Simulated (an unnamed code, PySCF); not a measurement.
Molecule: GaF$_{2}$, net charge 1, singlet state. 
Structure (B3LYP-D3(BJ)/def2-TZVP (unnamed code) minimum search):
```xyz
3

Ga     0.0000     0.0000     0.0000
F      0.0000     0.0000     1.6703
F      0.0000     0.0000    -1.6703
```
Charge +1, spin multiplicity 1.

Wanted: vertical triplet-singlet gap (E(triplet) - E(singlet); each state is the SCF solution reached for its spin), in kcal/mol. Conventions: valence correlation only, UHF/UKS for unpaired electrons, spin-orbit terms neglected. Frozen are the shells of the preceding noble gas and the d and f shells that filled before the atom's block. Non-relativistic. CBS marks a two-point X^-3 extrapolation of the correlation energy; Hartree-Fock from the larger set. The bracket is a focal-point correction in the basis named.

```csv
level,program,vertical triplet-singlet gap (kcal/mol),minus last row
HF/aug-cc-pVDZ,unnamed code,128.2,-38.7
PBE/def2-TZVPD,unnamed code,125.3,-41.6
BHLYP/def2-TZVPD,unnamed code,145.3,-21.6
M06-2X/def2-TZVPD,PySCF,153.9,-13.0
CAM-B3LYP/def2-TZVPD,unnamed code,143.1,-23.8
wB97X-V/def2-TZVPD,unnamed code,152.3,-14.6
B2PLYP/def2-TZVPD,unnamed code,157.4,-9.5
RI-MP2/aug-cc-pVQZ,unnamed code,175.7,8.8
SCS-MP2/aug-cc-pVDZ,unnamed code,169.1,2.2
"RI-MP2/CBS(aug-cc-pVTZ,aug-cc-pVQZ)+[CCSD(T)-MP2]/aug-cc-pVTZ",unnamed code,166.9,0.0
```
